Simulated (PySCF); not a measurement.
Order these species by their calculated properties.

Species are written as SMILES; each is one conformer at its optimised geometry, gas phase, non-relativistic unless stated. Electronic properties by PySCF.

The conformers computed, where there is a choice (atom-mapped SMILES and torsion angles):
- `[CH3:1][O:2][CH2:3][O:4][CH2:5][S:6]([CH3:7])(=[O:8])=[O:9]`: C1–O2–C3–O4 -68°, O2–C3–O4–C5 -54°, C3–O4–C5–S6 135°, O4–C5–S6–C7 54°
- `[CH3:1][O:2][CH2:3][S:4](=[O:5])(=[O:6])[CH2:7][O:8][CH3:9]`: C1–O2–C3–S4 -79°, O2–C3–S4–O5 -178°, C3–S4–C7–O8 -62°, S4–C7–O8–C9 -80°
- `[CH3:1][O:2][CH2:3][CH2:4][O:5][c:6]1[cH:7][cH:8][cH:9][cH:10][cH:11]1`: C1–O2–C3–C4 180°, O2–C3–C4–O5 180°, C3–C4–O5–C6 180°, C4–O5–C6–C7 0°
- `[CH2:1]=[CH:2][c:3]1[n:4][n:5][n:6]([CH2:7][CH3:8])[c:9]1[CH3:10]`: C1–C2–C3–N4 0°, N5–N6–C7–C8 -96°
- `[O:1]=[C:2]=[P:3][CH2:4][OH:5]`: C2–P3–C4–O5 -70°, H–O5–C4–P3 -65°
- `[CH2:1]=[CH:2][n:3]1[cH:4][n:5][n:6][c:7]1[F:8]`: C1–C2–N3–C4 0°
- `[CH3:1]/[CH:2]=[C:3]1[CH:4]=[C:5]/1[O:6][CH3:7]`: C4–C5–O6–C7 0°
- `[CH3:1][CH:2]=[C:3]=[CH:4][C:5]([CH3:6])=[O:7]`: C3–C4–C5–C6 2°
- `[O:1]=[S:2](=[O:3])([Cl:4])[C:5]([F:6])=[C:7]([F:8])[F:9]`: O1–S2–C5–F6 142°
- `[CH3:1][C:2]([CH3:3])=[C:4]([CH3:5])[CH2:6][NH:7][CH:8]=[O:9]`: C2–C4–C6–N7 99°, C4–C6–N7–C8 -107°, C6–N7–C8–O9 -4°

The conformers of `C[P@H+]1CCC(F)=C1F` and `O[C@@H]1[C@H]2C=CC[C@@H]12` aren't listed.

Problem. Rank by HOMO energy, highest first (PBE0/pcSseg-1 at GFN2-xTB geometries).
A. `C(C)(F)F`
B. `COCOCS(C)(=O)=O`
C. `C=Cc1nnn(CC)c1C`
D. `O=C1C[C@@H](F)O1`
E. `COCCOc1ccccc1`
F. `COCS(=O)(=O)COC`

Solution. C (-6.37 eV), E (-6.49 eV), F (-7.19 eV), B (-7.96 eV), D (-8.63 eV), A (-9.58 eV).

Problem. Rank by lowest triplet excitation (Tamm–Dancoff), highest first (TDA B3LYP/def2-SVPD at GFN2-xTB geometries).
A. `O=C=PCO`
B. `C/C=C1C=C/1OC`
C. `C=Cn1cnnc1F`
D. `C[P@H+]1CCC(F)=C1F`

Solution. D (4.29 eV), C (3.96 eV), B (3.49 eV), A (2.60 eV).

Problem. Give the two extremes of that set in kJ/mol.

Solution. `O=C=PCO`: 250 kJ/mol; `C[P@H+]1CCC(F)=C1F`: 414 kJ/mol.

Problem. Rank by electronic spatial extent ⟨r²⟩ about the centre of nuclear charge, highest first (B3LYP/def2-SVPD at GFN2-xTB geometries).
A. `C=Cn1cnnc1F`
B. `OCP=C=O`
C. `C1=C(OC)C/1=C\C`
D. `CC=C=CC(C)=O`
E. `O=S(=O)(Cl)C(F)=C(F)F`

Solution. E (1399 bohr²), D (1019 bohr²), C (981 bohr²), A (845 bohr²), B (545 bohr²).

Problem. Give the two extremes of that set in Å².

Solution. `O=C=PCO`: 153 Å²; `O=S(=O)(Cl)C(F)=C(F)F`: 392 Å².

Problem. Rank by smallest rotational constant, highest first (GFN2-xTB).
A. `C/C=C1C=C/1OC`
B. `n1(c(nnc1)F)C=C`
C. `O=C1C[C@@H](F)O1`
D. `CC=C=CC(C)=O`
E. `COCCOC1=CC=CC=C1`
F. `CC(F)F`
G. `COCS(=O)(=O)COC`

Solution. F (5.190 GHz), C (2.411 GHz), B (1.313 GHz), A (1.220 GHz), D (1.166 GHz), G (0.851 GHz), E (0.374 GHz).

Problem. Rank by static isotropic polarisability, lowest first (B3LYP/def2-SVPD at GFN2-xTB geometries).
A. `C=CN1C=NN=C1F`
B. `O[C@@H]1[C@H]2C=CC[C@@H]12`
C. `O=C=PCO`
D. `C[P@H+]1CCC(F)=C1F`
E. `C(=CC(C)=O)=CC`

Solution. C (60.3 au), A (67.6 au), B (69.4 au), D (75.7 au), E (81.3 au).

Problem. Rank by HOMO–LUMO gap, highest first (PBE0/pcSseg-1 at GFN2-xTB geometries).
A. `CC(F)F`
B. `C(NCC(C)=C(C)C)=O`
C. `COCOCS(C)(=O)=O`
D. `COCS(=O)(=O)COC`

Solution. A (11.24 eV), C (9.02 eV), D (8.11 eV), B (6.92 eV).

Problem. By how much do the two ends of that ranking differ?

Solution. By 4.32 eV, between `CC(F)F` and `CC(C)=C(C)CNC=O`.

Wall-clock times: PBE0/pcSseg-1 NMR shielding (7 runs, 8 to 23 atoms), 4.2 to 95 s each; TDDFT B3LYP/def2-SVPD (7 runs, 8 to 16 atoms), 9.2 to 83 s each. They ran on one thread of various AMD EPYC and Arm Neoverse processors (where recorded). The times give a sense of scale, and aren't a controlled comparison. Some hosts were shared, so the times are rough.
